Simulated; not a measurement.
A set of 12 reactions (group exchange), with CCSD(T)/CBS values in kJ/mol:

```csv
reaction,ΔE
`C[O][Mo](=[S])(=[S])[Cl]` + CH₄ → `[CH3][Mo](=[S])(=[S])[Cl]` + CH₃OH,114.8
`C=C(C)CF` + `C[SiH2]F` → `C[SiH](F)CF` + `C=CC`,-2.7
`[BH2][Al]([NH2])[SiH3]` + CH₄ → `[BH2][Al]([CH3])[NH2]` + SiH₄,14.5
`BN(C(C)C)[SiH](C)C` + `[NH2][AlH2]` → `C[CH](C)[AlH][NH2]` + `BN[SiH](C)C`,-34.5
`C[CH2][Al]([CH3])[Cl]` + `CCOBO` → `[CH3][Al]([Cl])[BH]O` + `CCOCC`,239.3
`CCCC(=O)N(C)C` + CH₄ → `CCC(=O)N(C)C` + `CC`,12.4
`CC[N]([AlH2])[SiH3]` + `C/N=C/Cl` → `[SiH3]/N=C/Cl` + `CC[N](C)[AlH2]`,19.3
`C[SiH](F)BN` + `NC(F)S` → `C[SiH](F)F` + `NBC(N)S`,-231.0
`C[SiH](F)BN` + `BS` → `C[SiH](F)BS` + `BN`,-1.6
`[BH2][SnH2][AlH][CH3]` + `CC1C=N1` → `[CH3][AlH][SnH3]` + `BC1(C)C=N1`,-19.6
`[SiH3][GaH][O][SbH2]` + `[CH3][AlH][SnH3]` → `[CH3][AlH][SnH2][SiH3]` + `[GaH2][O][SbH2]`,-11.2
`C[CH2][Al]([CH3])[Cl]` + `[SiH3][O][GaH2]` → `C[SiH2][O][GaH2]` + `[CH3][Al]([CH3])[Cl]`,-65.0
```

Isolated molecules relaxed with PBE0-D4/def2-TZVP; ΔE leaves out vibrations. CCSD(T)/CBS adds triple-zeta CCSD(T) − MP2 to the extrapolated MP2 energy (def2 sets, frozen cores). This one scheme is used for every species. Double bonds are as drawn, so ΔE can hold a change between cis and trans. DFT in def2-TZVPP. B3LYP here is the variant with VWN-RPA as its local correlation; programs differ in this. def2 core potentials past Kr. For Ga, Mo, Sb, Sn outer-core shells are correlated without core-valence functions, which leaves a few kJ/mol of doubt a bond. Scalar relativity is left out up to krypton. One conformer a species, not always the lowest.

Task: Give the mean, mean absolute and largest difference (level minus CCSD(T)/CBS, kJ/mol) for: r2SCAN-D4, PBE0-D4, B3LYP-D4, ωB97X-V, B2PLYP, PBE, r2SCAN, PBE0, B3LYP, HF/def2-TZVPP, MP2/def2-TZVPP, SCS-MP2/def2-TZVPP, CCSD(T)/def2-TZVPP, HF/CBS(def2). (An estimate is asked.)

Result: The calculation gave: 
```csv
level,mean,mean absolute,largest
r2SCAN-D4,1.8,5.6,18.3
PBE0-D4,2.0,4.5,20.4
B3LYP-D4,1.3,4.5,15.4
ωB97X-V,1.8,3.9,18.4
B2PLYP,0.1,4.0,13.7
PBE,2.0,8.8,32.5
r2SCAN,1.4,5.8,17.6
PBE0,1.1,5.4,22.2
B3LYP,-0.1,6.1,16.3
HF/def2-TZVPP,-1.6,3.5,-9.3
MP2/def2-TZVPP,0.0,4.3,-10.8
SCS-MP2/def2-TZVPP,0.0,3.3,-6.3
CCSD(T)/def2-TZVPP,1.1,1.8,3.9
HF/CBS(def2),-1.9,3.9,-9.1
```

The largest T1 diagnostic in the set is 0.025, for `[CH3][Mo](=[S])(=[S])[Cl]` (customary mark 0.02).

CCSD(T)/CBS is a level of theory with its own doubt, and the functionals carry their triple-zeta basis error, so these figures describe this set and don't rank the functionals.

Wall times of runs on species here (5 to 24 atoms): PBE0-D4/def2-TZVPP single point (43 runs), 0.25 to 7.5 s each on 2 to 4 threads, plus one NVIDIA H100 GPU for 4 of the runs; r2SCAN-D4/def2-TZVPP single point (43 runs), 0.6 to 11 s each on 2 to 4 threads, plus one NVIDIA H100 GPU for 4 of the runs; PBE0-D4/def2-TZVP relaxation (43 runs), 0.85 s to 3.7 min each on 2 to 4 threads, plus one NVIDIA H100 GPU for 4 of the runs; PBE0-D4/def2-TZVP vibrational analysis (36 runs), 1.7 s to 5.6 min each on 2 to 4 threads, plus one NVIDIA H100 GPU for one of the runs. They ran on various AMD EPYC, Arm Neoverse and Intel Xeon processors (where recorded). Some hosts and some GPUs were shared, so the times are rough. The program was a development build.
